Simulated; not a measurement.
Results of a calculation; reference values are marked as such.
Question: These are the eigenvalues of the occupied orbitals of an atom or ion with whole-number occupations (eV). Code: a radial shooting solver on a logarithmic mesh with Libxc functionals. Model: Dirac Kohn-Sham, PBE, spin-unpolarised, spherical densities, finite nucleus; Fermi nuclear charge, rms radius of each element as measured or else 0.836 A^(1/3) + 0.57 fm.

1s1/2: -165144.2
2s1/2: -32699.31
2p1/2: -31768.51
2p3/2: -23797.77
3s1/2: -8636.102
3p1/2: -8190.679
3p3/2: -6288.044
3d3/2: -5589.792
3d5/2: -5242.936
4s1/2: -2401.539
4p1/2: -2188.378
4p3/2: -1658.620
4d3/2: -1324.883
4d5/2: -1234.579
4f5/2: -795.2172
4f7/2: -769.3058
5s1/2: -602.7316
5p1/2: -510.9163
5p3/2: -366.5684
5d3/2: -232.5620
5d5/2: -211.5836
6s1/2: -117.6533
6p1/2: -87.8376
6p3/2: -62.4717
5f5/2: -59.1707
5f7/2: -55.4614
6d3/2: -30.2003
6d5/2: -28.3116

Which element is it, and in what charge state? The configuration may be excited. Open shells, if any, are shared by 2j + 1.

Answer: Z = 106, seaborgium, charge +3: Sg3+ in [Rn] 5f14 6d3. The list shows which subshells hold electrons but not how many an open one holds; the 1s level, -6068.9 hartree, gives Z - s = 110.2 by -(Z - s)^2/2, which with screening and relativity narrows Z to a few neighbours, and the depths of the outer levels then fix element, charge and occupations together.

Time and hardware: the calculation behind this took 0.27 s (wall time) on one thread (processor not recorded).
